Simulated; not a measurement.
Er3+, 65 electrons, occupied as [Xe] 4f11.

Calculated with a radial shooting solver on a logarithmic mesh with Libxc functionals: Dirac Kohn-Sham, LDA (Slater exchange, Perdew-Wang correlation), spin-unpolarised, spherical densities, point nucleus; open shells are shared between the two j in proportion to 2j + 1; speed of light set to 171.295 atomic units (1.25 times the physical value, a model run).

Energy parts (hartree):
| part | energy |
|---|---|
| total | -12856.6913 |
| kinetic | 13639.9064 |
| electron-nucleus | -31235.4719 |
| Hartree | 5003.8833 |
| exchange-correlation | -265.0091 |

Orbitals (lengths in bohr, moments of r in powers of bohr; <r^-3> diverges for s and p1/2):
\begin{tabular}{lrrrr}
orbital & occ. & eigenvalue (hartree) & <r^-3> & <r^2> \\ \hline
1s1/2 & 2 & -2049.520 & - & 0.0006040 \\
2s1/2 & 2 & -339.9126 & - & 0.009408 \\
2p1/2 & 2 & -324.1940 & - & 0.006858 \\
2p3/2 & 4 & -303.9437 & 11680 & 0.007636 \\
3s1/2 & 2 & -76.91602 & - & 0.06136 \\
3p1/2 & 2 & -69.91623 & - & 0.05689 \\
3p3/2 & 4 & -65.68339 & 2501 & 0.06122 \\
3d3/2 & 4 & -53.25957 & 429.1 & 0.04823 \\
3d5/2 & 6 & -52.27347 & 394.1 & 0.04945 \\
4s1/2 & 2 & -15.97202 & - & 0.3077 \\
4p1/2 & 2 & -13.16910 & - & 0.3216 \\
4p3/2 & 4 & -12.21557 & 563.8 & 0.3457 \\
4d3/2 & 4 & -7.43022 & 82.65 & 0.3889 \\
4d5/2 & 6 & -7.24448 & 75.05 & 0.3984 \\
5s1/2 & 2 & -2.88818 & - & 1.797 \\
5p1/2 & 2 & -2.11024 & - & 2.241 \\
5p3/2 & 4 & -1.98074 & 76.03 & 2.433 \\
4f5/2 & 4.71429 & -1.39186 & 11.75 & 0.7287 \\
4f7/2 & 6.28571 & -1.36367 & 11.42 & 0.7451 \\
5d3/2 & 0 & -0.94217 & 5.801 & 4.788 \\
5d5/2 & 0 & -0.92939 & 5.242 & 4.906 \\
6s1/2 & 0 & -0.84592 & - & 9.969 \\
\end{tabular}

The highest occupied level is 4f7/2 at -37.107 eV. The density falls to 0.001 e/bohr^3 at r = 3.14 bohr.

Cost: the calculation behind this took 0.24 s of wall time on one thread (processor not recorded).
